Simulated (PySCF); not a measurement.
Magnetic shielding above rings: a mixed set.

Definitions: NICS(0) = −σiso at the ring centroid; NICS(1) = −σiso and NICS(1)zz = −σzz at ±1 Å along the ring normal z. Level: GIAO PBE0/pcSseg-1 (PySCF, non-relativistic, gas phase) on the GFN2-xTB geometries, one conformer each. Atom numbers follow the mapped SMILES.

Question: Order these rings by mean NICS(1)zz, lowest (most negative) first (ppm).
A. ring C7–C8–C9 in `[N:1]#[C:2][Si@H:3](/[CH:4]=[CH:5]\[SiH3:6])[CH:7]1[CH2:8][CH2:9]1`
B. ring C6–C7–N8–C9–Si10 in `[F:1][C:2]([F:3])([F:4])[CH2:5][C@H:6]1[CH:7]=[N:8][CH2:9][SiH2:10]1`
C. ring C2–C3–C4 in `[O:1]=[c:2]1[cH:3][c:4]1[CH2:5][F:6]`
D. ring C4–C6–O7–C8–C9–O11 in `[O:1]=[CH:2][O:3][C@@:4]1([F:5])[CH2:6][O:7][CH2:8][C@H:9]([F:10])[O:11]1`
E. ring N5–C6–C7–C8–C9 in `[SiH3:1]/[CH:2]=[CH:3]/[SiH2:4][n:5]1[cH:6][cH:7][cH:8][cH:9]1`
F. ring C3–C4–S5–S6–C7–Si8 in `[O:1]=[CH:2][C@@H:3]1[CH2:4][S:5][S:6][CH2:7][SiH2:8]1`
G. ring Si6–C7–C8–C9–N10 in `[F:1][C:2]([F:3])([F:4])[CH2:5][Si@H:6]1[CH:7]=[CH:8][CH2:9][NH:10]1`

Answer: E (-29.7), A (-25.1), C (-13.6), G (-4.7), B (-3.5), D (0.3), F (5.2).

```json
{"SMILES": "[SiH3]/C=C/[SiH2]n1cccc1", "ring": "5-membered ring with N; formal bonds all aromatic", "NICS(0)": "-12.8", "NICS(1)": "-11.0", "NICS(1)zz": "-29.7", "HOMA": "0.84", "rms pucker (Å)": "0.00", "ring atoms with four or more neighbours": "0"}
{"SMILES": "N#C[Si@H](/C=C\\[SiH3])C1CC1", "ring": "3-membered carbocycle; formal bonds all single", "NICS(0)": "-45.4", "NICS(1)": "-9.0", "NICS(1)zz": "-25.1", "HOMA": "–", "rms pucker (Å)": "0.00", "ring atoms with four or more neighbours": "3"}
{"SMILES": "O=c1cc1CF", "ring": "3-membered carbocycle; bonds drawn aromatic by RDKit's count", "NICS(0)": "-19.1", "NICS(1)": "-9.6", "NICS(1)zz": "-13.6", "HOMA": "0.56", "rms pucker (Å)": "0.00", "ring atoms with four or more neighbours": "0"}
{"SMILES": "FC(F)(F)C[Si@H]1C=CCN1", "ring": "5-membered ring with N and Si; formal bonds 1 double, 4 single", "NICS(0)": "-4.3", "NICS(1)": "-3.3", "NICS(1)zz": "-4.7", "HOMA": "–", "rms pucker (Å)": "0.07", "ring atoms with four or more neighbours": "2"}
{"SMILES": "FC(F)(F)C[C@H]1C=NC[SiH2]1", "ring": "5-membered ring with N and Si; formal bonds 1 double, 4 single", "NICS(0)": "-1.5", "NICS(1)": "-3.7", "NICS(1)zz": "-3.5", "HOMA": "–", "rms pucker (Å)": "0.07", "ring atoms with four or more neighbours": "3"}
{"SMILES": "O=CO[C@@]1(F)COC[C@H](F)O1", "ring": "6-membered ring with 2 O; formal bonds all single", "NICS(0)": "-3.7", "NICS(1)": "-2.5", "NICS(1)zz": "0.3", "HOMA": "–", "rms pucker (Å)": "0.27", "ring atoms with four or more neighbours": "4"}
{"SMILES": "O=C[C@@H]1CSSC[SiH2]1", "ring": "6-membered ring with 2 S and Si; formal bonds all single", "NICS(0)": "-1.7", "NICS(1)": "-1.7", "NICS(1)zz": "5.2", "HOMA": "–", "rms pucker (Å)": "0.35", "ring atoms with four or more neighbours": "4"}
```

NICS(0) gives another order. The isotropic NICS(1) gives another order. HOMA uses Krygowski's 1993 parameters; it is left out where a ring has a four-coordinate atom, a triple bond, no multiple bond or a kind of bond without parameters. NICS(1) and NICS(1)zz are means over the two faces.

Run times: 7 timed runs behind this (PBE0/pcSseg-1 NMR shielding; inputs of 9 to 20 atoms) took 13 to 96 s of wall time each (median 47 s), on one thread of various AMD EPYC, Arm Neoverse and Intel Xeon processors (where recorded). Some hosts were shared with other jobs, which can slow a run.
